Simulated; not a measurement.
The numbers below are computed, except where a source is named.
Task: These are the eigenvalues of the occupied orbitals of an atom or ion with whole-number occupations (eV). Code: a radial shooting solver on a logarithmic mesh with Libxc functionals. Model: scalar-relativistic Kohn-Sham, r2SCAN, spin-polarised, spherical densities, finite nucleus; meta-GGA in the generalised Kohn-Sham scheme; Fermi nuclear charge, rms radius of each element as measured or else 0.836 A^(1/3) + 0.57 fm.

| orbital | eigenvalue |
|---|---|
| 1s down | -128842.7 |
| 1s up | -128842.7 |
| 2s up | -24532.48 |
| 2s down | -24532.47 |
| 2p up | -20072.09 |
| 2p down | -20072.07 |
| 3s up | -6297.759 |
| 3s down | -6296.567 |
| 3p up | -5068.069 |
| 3p down | -5066.814 |
| 3d up | -4065.424 |
| 3d down | -4064.462 |
| 4s up | -1655.788 |
| 4s down | -1655.226 |
| 4p up | -1253.381 |
| 4p down | -1253.027 |
| 4d up | -870.0149 |
| 4d down | -869.5651 |
| 4f up | -473.4960 |
| 4f down | -472.5094 |
| 5s up | -379.3396 |
| 5s down | -375.9516 |
| 5p up | -253.4724 |
| 5p down | -248.7480 |
| 5d up | -125.3604 |
| 5d down | -119.5767 |
| 6s up | -58.8761 |
| 6s down | -54.0467 |
| 6p up | -28.0454 |
| 6p down | -24.5652 |
| 5f up | -8.6983 |
| 7s up | -4.9319 |
| 7s down | -4.0071 |
| 6d up | -2.5188 |

Which element is it, and in what charge state? The configuration may be excited. Open shells, if any, are filled with parallel spins first.

Result: Z = 96, curium, charge 0: Cm in [Rn] 5f7 6d1 7s2. The list shows which subshells hold electrons but not how many an open one holds; the 1s level, -4734.9 hartree, gives Z - s = 97.3 by -(Z - s)^2/2, which with screening and relativity narrows Z to a few neighbours, and the depths of the outer levels then fix element, charge and occupations together.

The run behind this took 0.26 s of wall time on one thread (processor not recorded).
